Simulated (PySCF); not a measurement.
Input of a run (PBE0-D3(BJ)/def2-SVP geometry optimisation, gas phase (PySCF 2.14.0)), started from GFN2-xTB:
```
{"job": {"xc": "PBE0", "basis": "def2-SVP", "d3": "d3bj", "grid": 1, "kind": "geom"}, "charge": 0, "multiplicity": 1}
C     -1.071327     0.549453     0.056592
C     -0.025107    -0.499742    -0.319108
C      1.288103    -0.211895     0.303678
Se     2.840036    -0.264806    -0.508654
H     -1.189530     0.605026     1.136491
H     -2.031588     0.294653    -0.384054
H     -0.772061     1.529032    -0.308466
H      0.078775    -0.568469    -1.403353
H     -0.362743    -1.477372     0.045889
H      1.254324     0.048774     1.358458
```

Output (energies in Eh, forces in Eh/bohr):
```
step   0  E = -2518.65056051  max force = 0.010476
step   1  E = -2518.65155940  max force = 0.002783
step   2  E = -2518.65157922  max force = 0.001052
step   3  E = -2518.65159071  max force = 0.000880
step   4  E = -2518.65160031  max force = 0.000137
optimisation converged
```

**Question.** Summarise the run.

**Answer.** The energy falls by 0.028 eV over 5 energy and gradient evaluations, the largest force component goes from 0.0105 to 1.4e-04 Eh/bohr, and the atoms move by 0.074 Å rms after alignment. The bond that changes most is C3–H10 (ends: carbon bonded to C, Se and H; hydrogen on carbon), which lengthens by 0.015 Å. Bonds longer at the end by more than 0.005 Å: 7 of 9; shorter: 0. Among the dihedrals that turn most is H8–C2–C3–Se4, from -11° to -1°. The energy never rose by more than 1e-6 Eh on the way. The first step brought 96 % of the lowering.

**Question.** What are the final bond lengths?

**Answer.** C1–C2 1.528 Å, C2–C3 1.488 Å, C3=Se4 1.753 Å, C1–H5 1.101 Å, C1–H6 1.100 Å, C1–H7 1.100 Å, C2–H8 1.100 Å, C2–H9 1.108 Å, C3–H10 1.102 Å. Numbering counts from 1 in the input's order; the species is `CCC=[Se]`.

The run used 104 basis functions and 35 SCF cycles in all.

Whether it is a minimum is left open (no frequencies). One conformer, not necessarily the lowest.

Cost: the PBE0-D3(BJ)/def2-SVP geometry optimisation behind this (10 atoms in its input) took 29 s (wall time) on one thread (processor not recorded).
